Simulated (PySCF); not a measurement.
Planning a shielding job on `C=C1[C@@H](F)[C@H](Cl)[C@@H]1Cl`.

Method: GIAO PBE0/pcSseg-1 NMR shielding, non-relativistic, gas phase (PySCF 2.14.0, density-fitted response routines). Geometry: GFN2-xTB, MD frame at 625 fs, 600 K. Work: shieldings, ring-centre shieldings, density fitting. A driver script takes a list of jobs; this job's settings line and coordinates (Å) are shown.

Command:
```bash
OMP_NUM_THREADS=1 python probes_run.py task.json out
```

Input:
```
{"job": {"kind": "nmr", "xc": "PBE0", "basis": "pcSseg-1", "pop": false}, "charge": 0, "multiplicity": 1}
C      1.128100    -0.124000     0.513100
C     -0.143200    -0.456300     0.596900
C     -1.465200     0.419100     0.744200
F     -1.621600     1.437800    -0.205500
C     -2.177500    -0.884300     0.452900
Cl    -3.580300    -1.208100     1.478900
C     -0.977800    -1.763200     0.504900
Cl    -0.523700    -2.576100     2.107600
H      1.463000     0.946800     0.561600
H      1.973100    -0.914400     0.380100
H     -1.768900     0.825200     1.665000
H     -2.728900    -1.031700    -0.568600
H     -0.598100    -2.511600    -0.217900
```

Hardware: Arm Neoverse V1, one thread, shared host with 32 logical CPUs at a one-minute load of 12. PySCF's memory limit was set to 1200 MB.

How large is the basis?

175 functions for 78 electrons, with 952 fitting functions; the fitted three-index integrals, 952 × 175 × 176/2 numbers of 8 bytes, come to 110 MiB.

What wall time should be expected on this hardware?

About 20 s. The SCF took 14 cycles.

Estimate the peak memory.

About 0.82 GiB. Peak memory is the resident size of the whole Python process, interpreter and libraries included.

At this speed, how long would 500 such jobs take on 8 cores, one job a core?

500/8 gives 63 rounds of 20 s, about 21 min of wall time and 2.8 core-hours, if the jobs don't slow each other.

The SCF part of the output:
```
coarse grid: 12864 points
cycle   1  E = -1212.8672918615  dE =  1.010e+00  |g| = 5.831e-01  |ddm| = 3.419e+00
cycle   2  E = -1212.7588952874  dE =  1.084e-01  |g| = 9.647e-01  |ddm| = 1.660e+00
cycle   3  E = -1212.9379780914  dE = -1.791e-01  |g| = 9.984e-02  |ddm| = 1.071e+00
cycle   4  E = -1212.9397658483  dE = -1.788e-03  |g| = 5.779e-02  |ddm| = 1.467e-01
cycle   5  E = -1212.9405327040  dE = -7.669e-04  |g| = 1.405e-02  |ddm| = 5.332e-02
cycle   6  E = -1212.9405752525  dE = -4.255e-05  |g| = 2.982e-03  |ddm| = 1.367e-02
cycle   7  E = -1212.9405771412  dE = -1.889e-06  |g| = 1.110e-03  |ddm| = 3.940e-03
final grid: 118000 points
cycle   8  E = -1212.9944686928  dE = -3.799e-05  |g| = 7.676e-03  |ddm| = 3.222e-02
cycle   9  E = -1212.9944557727  dE =  1.292e-05  |g| = 1.091e-02  |ddm| = 1.838e-02
cycle  10  E = -1212.9944807698  dE = -2.500e-05  |g| = 1.710e-03  |ddm| = 1.167e-02
cycle  11  E = -1212.9944812575  dE = -4.878e-07  |g| = 5.777e-04  |ddm| = 2.005e-03
cycle  12  E = -1212.9944813397  dE = -8.222e-08  |g| = 1.254e-04  |ddm| = 5.352e-04
cycle  13  E = -1212.9944813430  dE = -3.246e-09  |g| = 3.325e-05  |ddm| = 1.296e-04
cycle  14  E = -1212.9944813432  dE = -2.392e-10  |g| = 8.927e-06  |ddm| = 4.491e-05
converged SCF energy = -1212.9944813432
```

On the final grid dE counts from the start density on that grid.

Other jobs ran on the host; a repeat could differ by tens of per cent or more.
